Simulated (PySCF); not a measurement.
Compound: C5H13N2PSi.
Z-matrix (Å and degrees, GFN2-xTB geometry), rows numbered from 1:
```
C 
N   1  1.2459
Si  2  1.7425  1  129.15
N   3  1.7263  2  101.93  1   121.89
P   3  2.2596  2  117.94  1     8.33
C   3  1.9123  2  104.86  1  -114.11
C   6  1.5385  3  113.76  2  -104.85
C   7  1.5329  6   89.29  3  -102.34
C   8  1.5330  7   89.37  6   -13.27
H   1  1.0866  2  119.58  3   178.55
H   1  1.0973  2  124.45  3    -1.60
H   4  1.0066  3  118.45  2  -177.52
H   4  1.0069  3  117.95  2    44.62
H   5  1.3811  3   93.09  2    32.74
H   5  1.3848  3   93.73  2   -59.95
H   6  1.0906  3  110.69  2    24.93
H   7  1.0882  6  116.48  3    16.88
H   7  1.0888  6  112.60  3   143.29
H   8  1.0886  7  116.27  6  -132.45
H   8  1.0885  7  112.59  6   100.92
H   9  1.0925  6  116.20  3   -16.42
H   9  1.0892  6  113.08  3  -142.99
```

NICS = −σ at a ghost point: NICS(0) at the centroid of the ring atoms, NICS(1) 1 Å to either side along the normal of their mean plane, zz for the tensor component along that normal. Level: GIAO PBE0/pcSseg-1 (PySCF, non-relativistic, gas phase) on the GFN2-xTB geometry, one conformer.

Ring bond lengths (Å), with Mayer bond orders in brackets: C6–C7 1.539 (1.02), C7–C8 1.533 (1.04), C8–C9 1.533 (1.04), C9–C6 1.538 (1.02).

Task: Give the NICS values of each ring in ppm.

Result: 
```csv
ring,type,NICS(0),"NICS(1), two faces","NICS(1)zz, two faces",rms pucker (Å),"centre to ring atoms, mean (Å)"
C6–C7–C8–C9,4-membered carbocycle; formal bonds all single,0.6,0.4 / -0.7,3.9 / 4.1,0.09,1.08
```

Task: What do they say, and how far can they be read as aromaticity?

Result: 
- C6–C7–C8–C9: mean NICS(1)zz 4.0 ppm, deshielded. C6, C7, C8, C9 have four or more neighbours, and the NICS criterion for π rings isn't applied.

Task: List the ring angles and the Hirshfeld charges of the ring atoms.

Result: 
- C6–C7–C8–C9: C6 89.0° (-0.122 e), C7 89.3° (-0.074 e), C8 89.4° (-0.072 e), C9 89.3° (-0.076 e); sum 356.9° against 360° for a flat convex ring.

Run time: the PBE0/pcSseg-1 NMR shielding run behind this (22 atoms in its input) needed 1.7 min (wall time) on one thread of Arm Neoverse N1, with a peak memory of 1 GiB. The machine was shared with other jobs, which can slow a run.
